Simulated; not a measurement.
Reactions of CH5AlO2Si, SMILES `O=[C]([SiH3])[AlH][OH]`.

Program: an electronic-structure code. Geometries: PBE0-D4/def2-TZVP. ΔE: electronic, gas phase. CBS: MP2 limit from def2 TZ/QZ plus the TZ coupled-cluster correction, frozen cores. This one scheme is used for every species, atoms too. For atomizations the MP2-based limit and the directly extrapolated one differ by several kJ/mol either way, and by 10 to 25 for some Ge, Se and Sn compounds, so smaller differences from it don't rank the levels. No spin–orbit coupling; open shells (•) take unrestricted orbitals. Spin–orbit coupling would lower the free atoms: a little for Al, C, O, Si. Each species was taken in one conformer, which may not be the lowest.

(1) Order these by ΔE at CCSD(T)/CBS, lowest first. (Best estimate.)
A. `O=[C]([SiH3])[AlH][OH]` + `O[SiH3]` → `O=C([SiH3])O[SiH3]` + `[OH][AlH2]`
B. `O=[C]([SiH3])[AlH][OH]` + `[OH][Al]([OH])[O][SiH3]` → `[OH][Al]([O][SiH3])[O][SiH3]` + `O=[CH][AlH][OH]`
C. `O=[C]([SiH3])[AlH][OH]` → `O=[CH][AlH][OH]` + `[SiH2]`
D. `O=[C]([SiH3])[AlH][OH]` + H₂S → `O=C([SiH3])S` + `[OH][AlH2]`
E. `O=[C]([SiH3])[AlH][OH]` + `NB(O)O` → `NB(O)O[SiH3]` + `O=[CH][AlH][OH]`
F. `O=[C]([SiH3])[AlH][OH]` + H₂S → `O=[C](S)[AlH][OH]` + SiH₄
G. `O=[C]([SiH3])[AlH][OH]` → Al• + C• + 5 H• + 2 O• + Si•

Largest T1 diagnostic: 0.018, for Al•.

Results:

(1) B (-1.31 eV), E (-1.14 eV), A (-0.52 eV), F (-0.41 eV), D (-0.28 eV), C (+2.25 eV), G (+35.99 eV).

Wall times of runs on species here (3 to 13 atoms): PBE0-D4/def2-TZVP relaxation (14 runs), 0.6 s to 2 min each on 2 to 8 threads, plus one NVIDIA H100 GPU for one of the runs; PBE0-D4/def2-TZVP vibrational analysis (12 runs), 0.9 s to 2.8 min each on 2 to 8 threads. They ran on various AMD EPYC, Arm Neoverse and Intel Xeon processors (where recorded). Some hosts and some GPUs were shared with other jobs. The program was a development build.
